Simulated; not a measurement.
All-electron atom: Lr+ in [Rn] 5f14 7s2.

Calculated with a radial shooting solver on a logarithmic mesh with Libxc functionals: non-relativistic Kohn-Sham, PBE, spin-polarised, spherical densities, point nucleus; relativity is left out, which matters for an element this heavy.

Energy parts (hartree):
part                       energy
total                 -33562.7651
kinetic                33556.7461
electron-nucleus      -79628.4052
Hartree                13033.6268
exchange-correlation    -524.7329

Orbitals (lengths in bohr, moments of r in powers of bohr; <r^-3> diverges for s and p1/2; r(90%) holds 90 % of the orbital's charge):
orbital,occ.,eigenvalue (hartree),<r^-3>,r(90%)
1s,2,-4667.806,-,0.0261
2s,2,-828.3452,-,0.0935
2p,6,-804.5169,40040,0.0829
3s,2,-216.5622,-,0.219
3p,6,-204.6044,9289,0.212
3d,10,-182.2567,1712,0.189
4s,2,-57.89064,-,0.448
4p,6,-52.14435,2536,0.449
4d,10,-41.36934,436.0,0.449
4f,14,-26.25928,119.5,0.435
5s,2,-12.93996,-,0.889
5p,6,-10.55400,660.9,0.926
5d,10,-6.29042,97.82,1.02
5f,14,-1.15968,16.30,1.44
6s,2,-1.96501,-,2.04
6p,6,-1.30446,95.10,2.33
7s,2,-0.35422,-,5.40

The highest occupied level is 7s at -9.639 eV. The electron density at the nucleus is 7.917e+05 e/bohr^3. The density falls to 0.001 e/bohr^3 at r = 5.00 bohr. Virial ratio -V/T = 2.00018. Summed over all electrons, <r^2> = 81.13 bohr^2, which gives a Langevin (diamagnetic) susceptibility term of -64.3 x 10^-6 cm^3/mol.

The run behind this took 0.83 s of wall time on one thread (processor not recorded).
